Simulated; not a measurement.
Input:

Input:
```yaml
crystal:
  periodic: [false, false, false]
  atoms:
    - {symbol: Mo, position_ang: [-0.03686456, -0.00514405, 0.01619184]}
    - {symbol: H, position_ang: [1.18116099, -0.36294647, 1.14928913]}
    - {symbol: H, position_ang: [0.18282356, 1.60147941, -0.49957601]}
    - {symbol: H, position_ang: [0.18432684, -1.02248283, -1.32977044]}
basis:
  gaussian:
    orbitals: def2-TZVP
hamiltonian:
  xc: {name: HF}
magnetization: {spin_polarized: true, initial_magnetization: 3}
relax: {f_tol: 0.003, max_steps: 100}
```

Task: What final total energy does it print?

Result: -69.21093 Eh (HF/def2-TZVP). The basis has 58 functions.

The spin state was set by rule; other spins were not relaxed.

The determinant is spin-contaminated: <S^2> is 3.90 against 3.75 for a pure state.
